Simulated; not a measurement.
Species: Pa20+. Configuration: [Xe] 4f14 5d1 6s2 (not the ground configuration). Method: Dirac Kohn-Sham, LDA (Slater exchange, Perdew-Wang correlation), spin-unpolarised, spherical densities, finite nucleus; open shells are shared between the two j in proportion to 2j + 1; Fermi nuclear charge, rms radius 5.6995 fm; computed with a radial shooting solver on a logarithmic mesh with Libxc functionals.

Normalised radial functions P(r) = r R(r) (large component), r in bohr:

r,5p1/2,5d5/2,6s1/2
0.0009653,0.0247,0.0000,0.0895
0.001463,0.0366,0.0000,0.1155
0.002218,0.0551,0.0002,0.1442
0.003362,0.0846,0.0005,0.1706
0.005097,0.1313,0.0017,0.1842
0.007726,0.2023,0.0052,0.1664
0.01171,0.2997,0.0156,0.0934
0.0179,0.4047,0.0450,-0.0507
0.02713,0.4378,0.1157,-0.2179
0.04113,0.2630,0.2586,-0.2671
0.06234,-0.1937,0.4614,-0.0303
0.0945,-0.6049,0.5507,0.3430
0.1433,-0.2375,0.1887,0.2154
0.2172,0.7336,-0.5670,-0.4440
0.3318,0.4725,-0.6601,-0.2010
0.503,-1.0799,0.5066,0.7338
0.7625,-1.3395,1.3404,-0.0755
1.156,-0.4075,0.7304,-1.1873
1.752,-0.0264,0.1002,-0.4890
2.656,-0.0002,0.0021,-0.0287

5p1/2: eigenvalue -642.77 eV, 3 radial nodes at r = 0.0535, 0.159, 0.379 bohr, <r> = 0.673 bohr, 90 % of the charge inside 0.949 bohr. 5d5/2: eigenvalue -477.28 eV, 2 radial nodes at r = 0.160, 0.432 bohr, <r> = 0.800 bohr, 90 % of the charge inside 1.14 bohr. 6s1/2: eigenvalue -372.30 eV, 5 radial nodes at r = 0.0157, 0.0644, 0.165, 0.359, 0.748 bohr, <r> = 1.16 bohr, 90 % of the charge inside 1.59 bohr.

Timing: the calculation behind this needed 0.22 s on one thread (processor not recorded).
